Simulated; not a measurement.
The roentgenium ion Rg12+ is in [Hg] 5f14 6p5. Method: scalar-relativistic Kohn-Sham, PBEsol, spin-polarised, spherical densities, finite nucleus; Fermi nuclear charge, rms radius of each element as measured or else 0.836 A^(1/3) + 0.57 fm; computed with a radial shooting solver on a logarithmic mesh with Libxc functionals. Open shells are filled with parallel spins first. One electron is removed from 6p, 5d, 5f, 6s in turn, with full relaxation. Which removal costs least, and what does each cost?

Answer. 6p 246.14 eV; 5f 268.13 eV; 6s 324.57 eV; 5d 463.97 eV. The 6p electron leaves first.

Timing: 5 timed runs behind this took 0.32 to 0.33 s of wall time each (median 0.32 s), on one thread (processor not recorded).
